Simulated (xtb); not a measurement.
xtb input (GFN1-xTB):

```bash
xtb mol.xyz --gfn 1 --sp --chrg -1 --uhf 1
```
mol.xyz:
```
4

Si     0.07258649    -0.41862332     0.20538925
O     -0.18230483     1.05176462    -0.29647378
H     -0.94504931    -1.47873300    -0.25148890
H      1.38727705    -1.07465746    -0.25217031
```

End of the output:

```
         :::::::::::::::::::::::::::::::::::::::::::::::::::::
         ::                     SUMMARY                     ::
         :::::::::::::::::::::::::::::::::::::::::::::::::::::
         :: total energy              -7.866409869015 Eh    ::
         :: gradient norm              0.039140517435 Eh/a0 ::
         :: HOMO-LUMO gap              4.912752178246 eV    ::
         ::.................................................::
         :: SCC energy                -7.900531389012 Eh    ::
         :: -> electrostatic           0.171777791057 Eh    ::
         :: repulsion energy           0.034756411321 Eh    ::
         :: dispersion energy         -0.000634891325 Eh    ::
         :: halogen bond corr.         0.000000000000 Eh    ::
         :: add. restraining           0.000000000000 Eh    ::
         :: total charge              -1.000000000000 e     ::
         :::::::::::::::::::::::::::::::::::::::::::::::::::::

           -------------------------------------------------
          |                Property Printout                |
           -------------------------------------------------

    * Orbital Energies and Occupations

         #    Occupation            Energy/Eh            Energy/eV
      -------------------------------------------------------------
         1        2.0000           -0.4724938             -12.8572
         2        2.0000           -0.3385219              -9.2116
         3        2.0000           -0.2737726              -7.4497
         4        2.0000           -0.2658562              -7.2343
         5        2.0000           -0.2527957              -6.8789
         6        2.0000           -0.2251866              -6.1276
         7        1.0000           -0.0878472              -2.3904 (HOMO)
         8                          0.0926931               2.5223 (LUMO)
         9                          0.0963298               2.6213
        10                          0.1321336               3.5955
        11                          0.1605073               4.3676
        12                          0.1857685               5.0550
        13                          0.3041547               8.2765
        14                          0.3113484               8.4722
        15                          0.7329870              19.9456
        16                          1.3552894              36.8793
        17                          1.4279099              38.8554
      -------------------------------------------------------------
                  HL-Gap            0.1805403 Eh            4.9128 eV
Note: The following floating-point exceptions are signalling: IEEE_DENORMAL
normal termination of xtb
             Fermi-level           -0.0770470 Eh           -2.0966 eV

  Mulliken/CM5 charges         n(s)   n(p)   n(d)
     1Si   -0.16187 -0.29908   1.212  2.187  0.762
     2O    -0.57827 -0.58546   1.704  4.874  0.000
     3H    -0.12993 -0.05773   1.130  0.000  0.000
     4H    -0.12993 -0.05773   1.130  0.000  0.000

Wiberg/Mayer (AO) data.
largest (>0.10) Wiberg bond orders for each atom

 ---------------------------------------------------------------------------
     #   Z sym  total        # sym  WBO       # sym  WBO       # sym  WBO
 ---------------------------------------------------------------------------
     1  14 Si   4.094 --     2 O    2.155     3 H    0.969     4 H    0.969
     2   8 O    2.190 --     1 Si   2.155
     3   1 H    1.004 --     1 Si   0.969
     4   1 H    1.004 --     1 Si   0.969
 ---------------------------------------------------------------------------

Topologies differ in total number of bonds
Writing topology from bond orders to xtbtopo.mol

 dipole moment from electron density (au)
     X       Y       Z
   0.1373  -0.7918   0.2653  total (Debye):    2.151

           -------------------------------------------------
          | TOTAL ENERGY               -7.866409869015 Eh   |
          | GRADIENT NORM               0.039140517435 Eh/α |
          | HOMO-LUMO GAP               4.912752178246 eV   |
           -------------------------------------------------

------------------------------------------------------------------------
------------------------------------------------------------------------
 total:
 SCF:
```
